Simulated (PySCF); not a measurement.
Geometry:
| atom | x (Å) | y (Å) | z (Å) |
| --- | --- | --- | --- |
| Ga1 | -0.012 | 0.210 | -2.346 |
| O2 | 0.584 | -0.156 | -0.346 |
| C3 | 0.202 | -1.357 | 0.325 |
| C4 | -1.292 | -1.471 | 0.521 |
| C5 | 1.138 | 0.899 | 0.432 |
| C6 | 0.115 | 1.647 | 1.256 |
| H7 | 0.743 | -1.395 | 1.286 |
| H8 | 0.571 | -2.185 | -0.299 |
| H9 | -1.687 | -0.667 | 1.157 |
| H10 | -1.812 | -1.431 | -0.447 |
| H11 | -1.529 | -2.435 | 0.995 |
| H12 | 1.937 | 0.475 | 1.067 |
| H13 | 1.617 | 1.566 | -0.299 |
| H14 | -0.324 | 1.017 | 2.044 |
| H15 | 0.595 | 2.508 | 1.747 |
| H16 | -0.696 | 2.024 | 0.616 |
| H17 | 1.264 | 1.050 | -2.754 |
| H18 | -1.359 | 1.001 | -2.090 |
| H19 | -0.117 | -1.308 | -2.778 |

Geometry: PBE0-D3(BJ)/def2-SVP; GIAO shifts from PySCF 2.14, gas phase, non-relativistic, averaged over equivalent atoms.

At PBE/pcSseg-1 (pcSseg-2 on Ga) (213 basis functions, 2.2 min wall time on 1 thread of an Intel Xeon, shared host):
```
                 atoms  δ (ppm)
                   Ga1    357.6
                    O2     56.7
                 C3/C5     76.9
                 C4/C6     18.2
           H17/H18/H19     5.00
         H7/H8/H12/H13     3.85
H9/H10/H11/H14/H15/H16     1.34
```

Shifts are taken against calculated references (same method and geometry level): 71Ga (σref 1747.17) vs [Ga(H2O)6]3+; H2O for 17O (σref 334.63); 13C (σref 180.03), 1H (σref 31.20) vs TMS.

**Question.** Estimate the result of repeating the calculation with B3LYP/pcSseg-1 (pcSseg-2 on Ga).

**Answer.** 
```csv
atoms,δ at B3LYP/pcSseg-1 (pcSseg-2 on Ga),change
Ga1,363.9,+6.3
O2,47.6,-9.1
C3/C5,75.0,-1.9
C4/C6,18.3,+0.1
H17/H18/H19,4.72,-0.28
H7/H8/H12/H13,3.74,-0.11
H9/H10/H11/H14/H15/H16,1.36,+0.02
```

References, each an isolated molecule treated in the same way: 71Ga (σref 1798.95) vs [Ga(H2O)6]3+; 17O (σref 334.04) vs H2O; 13C (σref 179.24) and 1H (σref 31.38) against TMS.

The largest change is at O2 (oxygen bonded to 2 C, Ga). Cost: 213 basis functions, 88 s wall time on 1 thread of an Intel Xeon, shared host.

Relativistic effects, spin–orbit coupling among them, are left out; they matter for Ga and for the light atoms bonded to it. Experimental scales use liquid or dissolved standards, which lie at an offset from isolated H2O (liquid H2O: subtract about 36 ppm).
